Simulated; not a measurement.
Consider the formal exchange of groups at a C–O bond: `C[O][Mg][NH2]` + `B/C=C/[SiH3]` → `CB/C=C/[SiH3]` + `[NH2][Mg][OH]`.

Calculated with an electronic-structure code (gas phase, PBE0-D4/def2-TZVP geometries, no zero-point term in ΔE). CBS: MP2 limit from def2 TZ/QZ plus the TZ coupled-cluster correction, frozen cores. Double bonds are as drawn, so ΔE can hold a change between cis and trans. For Mg outer-core shells are correlated without core-valence functions, which leaves a few kJ/mol of doubt a bond. Each species was taken in one conformer, which may not be the lowest.

| species | CCSD(T)/CBS(def2) energy (Eh) |
| --- | --- |
| `C[O][Mg][NH2]` | -370.88299 |
| `B/C=C/[SiH3]` | -394.14024 |
| `CB/C=C/[SiH3]` | -433.41942 |
| `[NH2][Mg][OH]` | -331.64469 |

Problem. Work out ΔE.

Solution. ΔE = (-433.41942) + (-331.64469) − (-370.88299) − (-394.14024) = -0.04088 Eh = -25.7 kcal/mol.

Largest T1 diagnostic among the species: 0.012.

The D4 term adds −0.9 kcal/mol with B3LYP and −0.5 kcal/mol with PBE0; it sums over pairs of atoms, weighted by their polarisabilities, and B3LYP, whose exchange is more repulsive, gets the larger term. In def2-TZVPP, CCSD(T) changes the Hartree–Fock value by −4.6 kcal/mol (the triples alone add −0.4 kcal/mol) and MP2 changes it by −6.1 kcal/mol.

B3LYP here is the variant with VWN-RPA as its local correlation; programs differ in this.

Wall-clock times of runs on species here (6 to 14 atoms): PBE0-D4/def2-TZVPP single point (4 runs), 0.6 to 6 s each; PBE0-D4/def2-TZVP relaxation (4 runs), 4.9 to 59 s each; PBE0-D4/def2-TZVP vibrational analysis (3 runs), 16 s to 3.2 min each; CCSD(T)/def2-TZVPP single point (4 runs), 6 s to 7.1 min each. They ran on 2 to 4 threads of Arm Neoverse N1 or Arm Neoverse V1 (where recorded). Some hosts were shared, and the program was a development build.
